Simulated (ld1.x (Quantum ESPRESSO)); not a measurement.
francium (Fr): excitation energies, all-electron against PAW

Fr, PAW, made with ld1.x (Quantum ESPRESSO) 7.5 (revPBE, scalar-relativistic). Core [Xe] 4f14 5d10, reference 6s2 6p6 7s1 7p0. Waves: 6s (bound): rcut 2.50, rcutus 2.75 bohr; 7s (bound): rcut 2.50, rcutus 2.75 bohr; 6p (bound): rcut 3.60, rcutus 4.40 bohr; 7p (bound, empty): rcut 3.60, rcutus 4.40 bohr; 6d channel at 0.45 Ry: rcut 3.70, rcutus 5.10 bohr. Local part: all-electron potential smoothed inside 4.35 bohr (lloc = -2). Core correction: Bessel-smoothed model core, default radius (core density twice the valence density). Augmentation charge: PSQ, inside the norm-conserving radii.

Energies are relative to the spin-unpolarised reference configuration 6s2 6p6 7s1 7p0; without spin polarisation the order of configurations can differ from experiment. Not all tests gave a result: test run stopped at test 4 of 5 (negative rho). The frozen-core shift is the all-electron ΔE with the core orbitals held at their reference shape minus the fully relaxed ΔE.

```tsv
valence configuration	charge	ΔE all-electron (eV)	error AE − PS (meV)	frozen-core shift (meV)
6s2 6p6 7s0 7p0	+1	3.960	-0.5	+0.3
6s2 6p6 7s0.5 7p0	+0.5	1.488	-0.1	+0.1
6s2 6p6 7s0 7p1	0	1.533	+2.4	-0.1
```

Levels in the configuration 6s2 6p6 7s0.5 7p0:

| level | all-electron (eV) | pseudo (eV) |
| --- | --- | --- |
| 6s | -30.891 | -30.890 |
| 6p | -14.631 | -14.631 |
| 7s | -3.906 | -3.906 |

A variational frozen-core shift is positive and of second order in the change. This column holds negative values, so the frozen-core run of ld1.x carries numerical noise or an error of first order here, and the column gives no more than the rough size of the effect.

Run time: the run behind this needed 4.4 s of wall time on one thread (processor not recorded).
